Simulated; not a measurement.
The numbers below are computed, except where a source is named.
Species: Ag10+. Configuration: [Kr] 4d1 (the NIST ground configuration).

Code: a radial shooting solver on a logarithmic mesh with Libxc functionals. Model: Dirac Kohn-Sham, B86b exchange with PBE correlation, spin-unpolarised, spherical densities, finite nucleus; open shells fill j = l - 1/2 first; Fermi nuclear charge, rms radius 4.5454 fm.

Energy parts (Ry):
part                        energy
total                 -10575.76674
kinetic                11072.06148
electron-nucleus      -25096.24373
Hartree                 3734.58309
exchange-correlation    -286.16758

Orbitals (lengths in bohr, moments of r in powers of bohr; <r^-3> diverges for s and p1/2; r(90%) holds 90 % of the orbital's charge):
orbital  occ.  eigenvalue (Ry)  <r^-3>      <r^4>  r(90%)
1s1/2       2        -1875.685       -  4.451e-06  0.0558
2s1/2       2        -288.9380       -  0.0007890   0.208
2p1/2       2        -269.5716       -  0.0005140   0.187
2p3/2       4        -256.6829    3496  0.0005924   0.194
3s1/2       2        -64.84846       -    0.03649   0.541
3p1/2       2        -57.15527       -    0.03601   0.540
3p3/2       4        -54.86332   632.2    0.04027   0.556
3d3/2       4        -41.28709   97.49    0.03586   0.540
3d5/2       6        -40.82298   91.79    0.03715   0.545
4s1/2       2        -20.41091       -     0.9729    1.22
4p1/2       2        -17.80518       -      1.181    1.29
4p3/2       4        -17.33928   129.6      1.290    1.32
4d3/2       1        -13.08649   16.80      1.999    1.48
4d5/2       0        -13.00723   15.83      2.047    1.49

The highest occupied level is 4d3/2 at -178.05 eV. The electron density at the nucleus is 1.458e+05 e/bohr^3. The density falls to 0.001 e/bohr^3 at r = 2.17 bohr. For comparison, the ionisation energy in NIST's Atomic Spectra Database is 188 eV (theoretical). In exact Kohn-Sham theory the highest level is minus the ionisation energy, but local and semilocal functionals leave it too shallow, through self-interaction and a potential that decays too fast; potentials with the right tail come closer. Summed over all electrons, <r^2> = 11.15 bohr^2, which gives a Langevin (diamagnetic) susceptibility term of -8.83 x 10^-6 cm^3/mol.

Beside tabulated values, note that spin-unpolarised runs miss the spin-polarisation part of the exchange energy of open shells.

The calculation behind this needed 0.1 s (wall time) on one thread (processor not recorded).
